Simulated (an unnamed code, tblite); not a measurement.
Species of one formula, C10H10Cl4N2Zr (singlet), each relaxed with PBE-D4/def2-SVP in the unnamed code.

In the def2 sets Zr takes a core potential; there is no spin–orbit coupling. The xTB rows come from tblite. LC-ωPBE has ω = 0.4 bohr⁻¹. Single mean-field runs in def2-TZVP are fitted with def2-universal-jkfit.

Run but left out: HF/STO-3G (A: restricted singlet, unstable in another Hartree–Fock run and untested here); HF/def2-SVP, HF/def2-TZVP, MP2/def2-SVP, MP2/def2-TZVP, CCSD/def2-SVP, CCSD(T)/def2-SVP (A: restricted singlet, unstable towards broken spin symmetry).

A: The restricted singlet is unstable towards broken spin symmetry in Hartree–Fock (as tested in another run); at PBE-D4/def2-SVP, PBE-D4/def2-TZVP, r2SCAN-D4/def2-TZVP, PBE0-D4/def2-SVP and others this wasn't settled. B: The restricted singlet is unstable towards broken spin symmetry in Hartree–Fock (as tested in another run); at PBE-D4/def2-SVP, PBE-D4/def2-TZVP, r2SCAN-D4/def2-TZVP, PBE0-D4/def2-SVP and others this wasn't settled.

Other spin states weren't relaxed.

A: cis-Zr(py)2Cl4 (C10H10Cl4N2Zr)

```xyz
27

C     1.103    0.658   -1.239
C     2.440    0.521   -1.629
C     3.419    1.266   -0.960
C     3.022    2.115    0.083
C     1.666    2.181    0.422
C    -0.478   -1.353    1.091
C    -0.406   -2.750    1.114
C    -1.376   -3.489    0.421
C    -2.377   -2.796   -0.274
C    -2.368   -1.397   -0.258
Cl   -3.898    1.487    1.077
Cl   -1.278    4.115    0.296
Cl   -1.994    1.393   -1.950
Cl   -0.656    1.501    2.651
N     0.720    1.466   -0.227
N    -1.436   -0.684    0.414
Zr   -1.626    1.765    0.430
H     0.293    0.126   -1.761
H     2.698   -0.156   -2.456
H     4.479    1.191   -1.249
H     3.750    2.724    0.637
H     1.310    2.819    1.244
H     0.235   -0.730    1.652
H     0.398   -3.244    1.678
H    -1.354   -4.589    0.426
H    -3.163   -3.327   -0.830
H    -3.122   -0.812   -0.804
```

B: trans-Zr(py)2Cl4 (C10H10Cl4N2Zr)

```xyz
27

C    -2.237    0.450   -2.323
C    -3.476    0.643   -2.942
C    -4.628    0.717   -2.147
C    -4.498    0.593   -0.757
C    -3.225    0.400   -0.210
C     2.621   -1.576    1.118
C     3.872   -1.811    1.695
C     4.628   -0.720    2.146
C     4.102    0.572    2.003
C     2.842    0.728    1.415
Cl    1.271    0.080   -2.069
Cl   -0.790   -0.150    2.294
Cl   -0.497   -2.350   -0.360
Cl    0.015    2.428    0.140
N    -2.116    0.330   -0.981
N     2.116   -0.328    0.982
Zr    0.000    0.002    0.001
H    -1.300    0.386   -2.899
H    -3.526    0.735   -4.037
H    -5.617    0.868   -2.606
H    -5.372    0.643   -0.092
H    -3.066    0.295    0.874
H     1.985   -2.395    0.748
H     4.242   -2.842    1.786
H     5.616   -0.874    2.605
H     4.656    1.458    2.341
H     2.382    1.719    1.276
```

Task: Estimate which lies lowest at each level, and how far above it the others are (eV).

Result: 
```csv
level,A,B
GFN1-xTB,0.07,0.00
GFN2-xTB,0.10,0.00
PBE-D4/def2-SVP,0.00,0.07
PBE-D4/def2-TZVP,0.00,0.13
r2SCAN-D4/def2-TZVP,0.00,0.17
PBE0-D4/def2-SVP,0.00,0.09
PBE0-D4/def2-TZVP,0.00,0.14
LC-ωPBE/def2-TZVP,0.00,0.13
```
Point groups (tolerance 0.1 Å): A not assigned, B not assigned. A and B have the same bonds, so they are conformers or stereoisomers.

Wall-clock times with 27 atoms in the input: PBE-D4/def2-SVP single point in the unnamed code (2 runs), 2.9 to 3.4 s each on one NVIDIA H100 GPU, with 2 threads; PBE0-D4/def2-SVP single point in the unnamed code (2 runs), 3.5 to 3.8 s each on one NVIDIA H100 GPU, with 2 threads; LC-wPBE/def2-TZVP single point in the unnamed code (2 runs), 4.6 to 4.8 s each on one NVIDIA H100 GPU, with 2 threads; PBE0-D4/def2-TZVP single point in the unnamed code (2 runs), 4.5 to 5.5 s each on one NVIDIA H100 GPU, with 2 threads; r2SCAN-D4/def2-TZVP single point in the unnamed code (2 runs), 4.9 to 5.5 s each on one NVIDIA H100 GPU, with 2 threads; PBE-D4/def2-TZVP single point in the unnamed code (2 runs), 5 to 5.5 s each on one NVIDIA H100 GPU, with 2 threads. They ran on 2 threads of AMD EPYC 7R13, plus one NVIDIA H100 GPU. Each time covers all that its run computed. The hosts and some GPUs were shared with other jobs. The unnamed code was a development build.
